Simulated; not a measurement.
LaCp2(fmdMe) (C13H17LaN2). Charge 0, multiplicity 1. Geometry r2SCAN-D4/def2-SVP; atoms count from 1.

```xyz
33

La    0.4061   -0.2103    0.0415
C    -0.2850   -1.9544   -2.1088
C    -0.1473   -2.8101   -0.9849
C     1.2272   -2.8441   -0.6223
C     1.9397   -2.0118   -1.5272
C     1.0043   -1.4615   -2.4447
H    -1.2160   -1.7257   -2.6313
H    -0.9540   -3.3660   -0.5015
H     1.6667   -3.4385    0.1820
H     3.0201   -1.8515   -1.5342
H     1.2389   -0.8013   -3.2833
C     1.0327    1.4568    2.2707
C     1.8881    1.9113    1.2338
C     2.8472    0.8934    0.9757
C     2.5868   -0.1885    1.8593
C     1.4637    0.1591    2.6574
H     0.1989    2.0125    2.7044
H     1.8332    2.8838    0.7395
H     3.6686    0.9493    0.2574
H     3.1676   -1.1106    1.9312
H     1.0298   -0.4491    3.4550
N    -1.1481    1.5004   -0.9614
C    -1.3525    2.5916   -1.8782
C    -2.1607    1.0913   -0.2091
N    -2.0192    0.0945    0.6541
C    -3.1519   -0.3155    1.4427
H    -0.6927    3.4475   -1.6446
H    -2.3961    2.9634   -1.8570
H    -1.1295    2.2928   -2.9187
H    -3.1532    1.5971   -0.3040
H    -3.4273   -1.3673    1.2421
H    -4.0473    0.3050    1.2397
H    -2.9387   -0.2434    2.5248
```

In the def2 sets La takes a core potential; there is no spin–orbit coupling. Single mean-field runs in def2-TZVP are fitted with def2-universal-jkfit.

Q: Estimate the Mulliken populations of the heavy atoms from the PBE0/def2-TZVP orbitals of the program.

A: 
| atom | charge (e) | d electrons |
| --- | --- | --- |
| La1 | 1.12 | 1.25 |
| C2 | -0.18 | – |
| C3 | -0.22 | – |
| C4 | -0.22 | – |
| C5 | -0.20 | – |
| C6 | -0.23 | – |
| C12 | -0.18 | – |
| C13 | -0.21 | – |
| C14 | -0.22 | – |
| C15 | -0.20 | – |
| C16 | -0.23 | – |
| N22 | -0.37 | – |
| C23 | -0.29 | – |
| C24 | 0.16 | – |
| N25 | -0.37 | – |
| C26 | -0.29 | – |
Mulliken values and Mayer orders depend strongly on the basis.

Q: And the Mayer bond orders between bonded heavy atoms (over 0.3)?

A: La1–N22 0.49 (2.52 Å); La1–N25 0.48 (2.52 Å); C2–C3 1.30 (1.42 Å); C2–C6 1.30 (1.42 Å); C3–C4 1.30 (1.42 Å); C4–C5 1.27 (1.42 Å); C5–C6 1.30 (1.42 Å); C12–C13 1.30 (1.42 Å); C12–C16 1.30 (1.42 Å); C13–C14 1.30 (1.42 Å); C14–C15 1.27 (1.42 Å); C15–C16 1.30 (1.42 Å); N22–C23 0.96 (1.44 Å); N22–C24 1.38 (1.33 Å); C24–N25 1.39 (1.33 Å); N25–C26 0.95 (1.44 Å).
